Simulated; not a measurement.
def2 core potentials replace the inner electrons of Bi.

B3LYP has the VWN-RPA correlation part, as in Gaussian. 

Z-matrix (Å, degrees):
```
C
C 1 1.5184
H 2 1.1013 1 111.06
H 2 1.1022 3 108.87 1 -123.03
H 2 1.1061 3 108.05 4 -115.88
C 1 1.5205 2 111.75 3 -174.11
H 6 1.1025 1 111.68 2 57.39
H 6 1.1032 7 108.08 1 -124.06
H 6 1.1062 7 107.19 8 -114.85
C 1 1.5212 2 111.37 3 59.35
H 10 1.1011 1 111.05 2 -57.81
H 10 1.1037 11 108.29 1 123.59
H 10 1.1063 11 107.95 12 115.31
Bi 1 2.3053 2 107.30 3 -56.23
O 14 2.0970 1 96.19 2 -39.37
H 15 0.9667 14 108.79 1 48.13
O 14 2.1078 15 97.09 16 -39.52
H 17 0.9648 14 110.81 15 -82.73
```
Charge 0, spin multiplicity 1.

**Question.** Give the dipole moment, total energy and HOMO–LUMO gap at the level the program with B3LYP-D3(BJ)/def2-TZVP // PBE0-D3(BJ)/def2-SVP.

**Answer.** 
```json
{
 "dipole_moment": "0.410 e·Å",
 "total_energy": "-524.3991 Ha",
 "HOMO–LUMO gap": "5.30 eV"
}
```
